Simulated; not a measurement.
Reaction (ligand exchange at the Si–C bond): `C/C(Cl)=C(\F)[SiH3]` + `[CH3][Ge][OH]` → `[CH3][Ge][O][SiH3]` + `C/C(Cl)=C/F`

Isolated molecules relaxed with PBE0-D4/def2-TZVP; ΔE leaves out vibrations. CCSD(T)/CBS is the MP2 limit (def2-TZVPP, def2-QZVPP) plus CCSD(T) − MP2 in def2-TZVPP, frozen cores. This one scheme is used for every species. Double bonds are as drawn, so ΔE can hold a change between cis and trans. DFT in def2-TZVPP. For Ge outer-core shells are correlated without core-valence functions, which leaves a few kJ/mol of doubt a bond. Scalar relativity is left out up to krypton. Each species was taken in one conformer, which may not be the lowest.

```json
{"level": "r2SCAN-D4", "ΔE (kJ/mol)": "-97.1"}
{"level": "ωB97X-V", "ΔE (kJ/mol)": "-99.1"}
{"level": "r2SCAN", "ΔE (kJ/mol)": "-97.7"}
{"level": "PBE0", "ΔE (kJ/mol)": "-95.3"}
{"level": "SCS-MP2/def2-TZVPP", "ΔE (kJ/mol)": "-108.7"}
{"level": "MP2/def2-QZVPP", "ΔE (kJ/mol)": "-104.3"}
{"level": "HF/CBS(def2)", "ΔE (kJ/mol)": "-132.6"}
{"level": "MP2/CBS(def2)", "ΔE (kJ/mol)": "-102.9"}
```

(1) What does CCSD(T)/CBS give? (Estimate.)

Largest T1 diagnostic among the species: 0.014.

## Answers

(1) The calculation gave: -101.1 kJ/mol. The listed levels differ from it by 4.0, 2.0, 3.4, 5.8, -7.6, -3.2, -31.5, -1.8 kJ/mol.

From PBE to PBE0 (25 % exact exchange), in def2-TZVPP and without D4, ΔE moves by −8.5 kJ/mol. The D4 term adds +3.7 kJ/mol with B3LYP and +2.0 kJ/mol with PBE0; it sums over pairs of atoms, weighted by their polarisabilities, and B3LYP, whose exchange is more repulsive, gets the larger term. In def2-TZVPP, CCSD(T) changes the Hartree–Fock value by +27.4 kJ/mol (the triples alone add +4.7 kJ/mol) and MP2 changes it by +25.6 kJ/mol.

B3LYP here is the variant with VWN-RPA as its local correlation; programs differ in this.

CCSD(T)/CBS has its own doubt, a few kJ/mol and more with outer-core shells, so smaller differences from it don't rank the levels.

Wall-clock times of runs on species here (7 to 12 atoms): PBE0-D4/def2-TZVPP single point (4 runs), 2.1 to 6.5 s each on 2 threads, plus one NVIDIA H100 GPU for one of the runs; CCSD(T)/def2-TZVPP single point (4 runs), 2.4 to 7 s each on one NVIDIA H100 GPU, with 2 threads; CCSD(T)/def2-QZVPP single point (2 runs), 9 to 19 s each on one NVIDIA H100 GPU, with 2 threads; PBE0-D4/def2-TZVP vibrational analysis (2 runs), 2.5 to 7.9 min each on 2 threads. The processor was AMD EPYC 7R13 (where recorded). Some hosts and some GPUs were shared, so the times are rough. The program was a development build.
